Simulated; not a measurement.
Consider the substitution at a C–C bond: `CC(C)C` + `[SiH3][SeH]` → `C[Se][SiH3]` + `CCC`.

Computed with an electronic-structure code on PBE0-D4/def2-TZVP structures; ΔE is electronic, products minus reactants. CCSD(T)/CBS adds triple-zeta CCSD(T) − MP2 to the extrapolated MP2 energy (def2 sets, frozen cores). Functionals use def2-TZVPP. For Se outer-core shells are correlated without core-valence functions, which leaves a few kJ/mol of doubt a bond. Scalar relativity is left out up to krypton.

`CC(C)C`:

Z-matrix (Å, degrees):
```
C
C 1 1.522
H 1 1.093 2 111.4
H 1 1.093 2 111.4 3 120.6
H 1 1.095 2 110.6 3 -119.7
C 2 1.522 1 111.0 3 -178.3
C 2 1.522 1 111.0 3 57.8
H 2 1.098 1 107.9 3 -60.2
H 6 1.093 2 111.4 1 178.4
H 6 1.095 2 110.6 1 -61.9
H 6 1.093 2 111.4 1 57.8
H 7 1.093 2 111.4 1 -178.3
H 7 1.095 2 110.6 1 62.0
H 7 1.093 2 111.4 1 -57.7
```

`[SiH3][SeH]`:

Cartesian coordinates in Å:
```
Si 0.383 -0.408 0.136
Se -0.789 1.530 0.390
H -0.514 -1.590 0.135
H 1.288 -0.461 1.310
H 1.177 -0.400 -1.117
H -1.545 1.328 -0.854
```

`C[Se][SiH3]`:

```xyz
9

C     0.372   -0.558   -1.456
Se    0.757    1.110   -0.506
Si   -0.339    0.579    1.405
H     0.802   -1.404   -0.923
H     0.839   -0.469   -2.435
H    -0.702   -0.686   -1.576
H    -0.179    1.738    2.317
H     0.233   -0.643    2.029
H    -1.783    0.333    1.144
```

`CCC`:

Cartesian coordinates in Å:
```
C -0.264 -0.839 -0.937
C -0.399 0.446 -0.138
C 0.559 0.509 1.039
H -0.464 -1.714 -0.311
H 0.748 -0.948 -1.337
H -0.960 -0.867 -1.779
H -0.227 1.305 -0.796
H -1.428 0.545 0.223
H 0.448 1.439 1.602
H 1.598 0.445 0.703
H 0.387 -0.321 1.730
```

```json
{"species": "`CC(C)C`", "r2SCANh-D4 energy (Eh)": "-158.40546"}
{"species": "`[SiH3][SeH]`", "r2SCANh-D4 energy (Eh)": "-2693.43103"}
{"species": "`C[Se][SiH3]`", "r2SCANh-D4 energy (Eh)": "-2732.73102"}
{"species": "`CCC`", "r2SCANh-D4 energy (Eh)": "-119.10107"}
```

(1) Work out ΔE.

Largest T1 diagnostic among the species: 0.009.

## Answers

(1) ΔE = (-2732.73102) + (-119.10107) − (-158.40546) − (-2693.43103) = 0.00440 Eh = +0.12 eV. CCSD(T)/CBS gives +0.13 eV.

From BLYP to BHLYP (50 % exact exchange), in def2-TZVPP and without D4, ΔE moves by +0.08 eV. At CCSD(T), def2-SVP lies +0.15 eV from the extrapolated value and def2-TZVPP +0.00 eV.

Wall-clock times of runs on species here (6 to 14 atoms): PBE0-D4/def2-TZVPP single point (4 runs), 1.4 to 7 s each; CCSD(T)/def2-SVP single point (4 runs), 0.95 to 8 s each; r2SCANh-D4/def2-TZVPP single point (4 runs), 2.1 to 11 s each; PBE0-D4/def2-TZVP relaxation (4 runs), 6.5 to 36 s each; CCSD(T)/def2-TZVPP single point (4 runs), 10 s to 2.9 min each; PBE0-D4/def2-TZVP vibrational analysis (4 runs), 33 s to 4 min each. They ran on 2 to 4 threads of Intel Xeon 6975P-C (where recorded). Some hosts were shared, so the times are rough. The program was a development build.
